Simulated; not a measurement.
The gradient vanishes at this geometry of [C4H5Si]+.

```xyz
10

C     -0.3089    -1.1671    -0.0457
C      1.0143    -0.9619    -0.2380
Si     1.1472     0.8550    -0.1124
C     -0.6041     1.2672     0.1997
C     -1.1916     0.0488     0.1931
H     -0.7716    -2.1580    -0.0538
H      1.7557    -1.7362    -0.4185
H      2.3351     1.7409    -0.2320
H     -1.1129     2.2149     0.3576
H     -2.2632    -0.1035     0.3500
```
Charge +1, spin multiplicity 1.

### Question
A frequency calculation with PBE/def2-TZVP, unrestricted follows. What does it show?

### Answer
Minimum. Modes (cm⁻¹): 184, 287, 480, 522, 563, 659, 708, 745, 778, 874, 903, 968, 977, 1070, 1080, 1248, 1290, 1500, 1540, 2226, 3105, 3114, 3178, 3179. No other multiplicity that converged ends lower. At this point <S²> = 0.00.
